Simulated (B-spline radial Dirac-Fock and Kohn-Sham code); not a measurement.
These are calculated numbers from an atomic code on a B-spline grid; the model is Dirac-Fock ΔSCF + Breit + QED. Free atoms and ions in their tabulated ground configurations, energies from the vacuum level.

Question: Order these levels by binding energy, lowest first.
A. Cf⁴⁺ 1s
B. Am³⁺ 1s
C. Ra⁴⁺ 1s
D. Pa²⁺ 1s
E. Md²⁺ 1s
F. Bi²⁺ 1s

Answer: F (90549.1 eV), C (103956.9 eV), D (112612.4 eV), B (125003.5 eV), A (134990.3 eV), E (145541.7 eV).
